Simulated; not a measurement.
Reactions of FGaH4OSi, SMILES `[F][GaH][O][SiH3]`.

Gas-phase electronic energies from the program, PBE0-D4/def2-TZVP geometries. CBS: MP2 limit from def2 TZ/QZ plus the TZ coupled-cluster correction, frozen cores. This one scheme is used for every species, atoms too. DFT in def2-TZVPP. Open shells (•) are unrestricted, without spin–orbit coupling. Spin–orbit coupling would lower the free atoms: a little for F, O, Si; clearly for Ga. Elements past krypton have def2 core potentials. For Ga, I, Sc, Se, Sn outer-core shells are correlated without core-valence functions, so the limit isn't a true one: a few kJ/mol of doubt a bond, and 10 to 20 or more in all where bonds break to atoms. Scalar relativity is left out up to krypton. Each species was taken in one conformer, which may not be the lowest.

| reaction | ωB97X-V (kJ/mol) | HF/CBS(def2) (kJ/mol) | CCSD(T)/CBS(def2) (kJ/mol) |
| --- | --- | --- | --- |
| `[F][GaH][O][SiH3]` → F• + `[SiH3][O][GaH]`• | 557 | 397 | 568 |
| `[F][GaH][O][SiH3]` + H₂ → `[SiH3][O][GaH2]` + H–F | 78 | 75 | 73 |
| `[F][GaH][O][SiH3]` → F• + Ga• + 4 H• + O• + Si• | 2596 | 1907 | 2598 |
| `[F][GaH][O][SiH3]` + `BS` → `BS[SiH3]` + `[OH][GaH][F]` | 57 | 80 | 55 |
| `[F][GaH][O][SiH3]` + `[NH2][Sc]([OH])[OH]` → `[NH2][Sc]([OH])[O][SiH3]` + `[OH][GaH][F]` | -7 | -8 | -10 |
| `[F][GaH][O][SiH3]` + `O=CC1CO1` → `O=[CH][GaH][F]` + `[SiH3]OC1CO1` | 151 | 170 | 158 |
| `[F][GaH][O][SiH3]` + `FCN[SiH3]` → `FCN[SiH2][SiH3]` + `[OH][GaH][F]` | 104 | 142 | 106 |
| `[F][GaH][O][SiH3]` + `C[SeH]` → `C[Se][GaH][F]` + `O[SiH3]` | -24 | -12 | -30 |
| `[F][GaH][O][SiH3]` + HI → `[F][GaH][I]` + `O[SiH3]` | -49 | -51 | -52 |
| `[F][GaH][O][SiH3]` + `[OH][Sn][F]` → `[F][Sn][O][SiH3]` + `[OH][GaH][F]` | -8 | -6 | -8 |

Largest T1 diagnostic: 0.018, for `[OH][Sn][F]`.

Wall-clock times of runs on species here (2 to 13 atoms): PBE0-D4/def2-TZVPP single point (22 runs), 0.05 to 6.5 s each on 2 to 4 threads, plus one NVIDIA H100 GPU for one of the runs; PBE0-D4/def2-TZVP vibrational analysis (19 runs), 0.15 s to 2.4 min each on 2 to 4 threads, plus one NVIDIA H100 GPU for 2 of the runs. They ran on various AMD EPYC and Arm Neoverse processors (where recorded). Some hosts and some GPUs were shared, so the times are rough. The program was a development build.
